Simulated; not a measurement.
Correlation energies of C$_{2}$H$_{8}$BrNO$_{2}$Si (`CN(C)[Si](O)(O)Br`) by basis set

```tsv
atom	x (Å)	y (Å)	z (Å)
C1	-1.457	0.913	-0.272
N2	-0.150	0.302	-0.359
C3	0.290	0.063	-1.715
Si4	0.583	-0.438	0.962
O5	2.177	-0.548	0.649
O6	0.183	0.412	2.293
Br7	-0.091	-2.554	1.381
H8	-1.459	1.876	-0.797
H9	-2.232	0.281	-0.726
H10	-1.724	1.097	0.768
H11	1.290	-0.370	-1.722
H12	0.326	1.007	-2.272
H13	-0.389	-0.615	-2.249
H14	2.623	-1.336	0.963
H15	0.030	-0.091	3.094
```

Total charge 0; spin multiplicity 1. Correlated methods include outer-core shells of Br, which these sets cover unevenly. Scalar relativity is left out up to krypton. Geometry: relaxed with PBE0-D4/def2-TZVP. It is one conformer, not always the lowest. Frozen core, restricted reference.

| basis | HF (Eh) | MP2 corr. |
| --- | --- | --- |
| def2-SVP | -3145.46862 | -1.14825 |
| def2-TZVPP | -3146.24536 | -1.43217 |
| def2-QZVPP | -3146.31802 | -1.83703 |

Problem. Estimate the CCSD correlation energy and the (T) correction in each basis where they were run (hartree).

Solution. 
```csv
basis,CCSD corr.,(T)
def2-SVP,-1.19797,-0.02977
def2-TZVPP,-1.47077,-0.05528
```

Wall times of runs on this molecule (15 atoms): PBE0-D4/def2-SVP single point, 2.4 s; PBE0-D4/def2-QZVPP single point, 4 s; MP2/def2-QZVPP single point, 7.5 s; PBE0-D4/def2-TZVP vibrational analysis, 2.9 min. They ran on one NVIDIA H100 GPU, with 3 threads (processor not recorded). Some GPUs were shared, and the program was a development build.
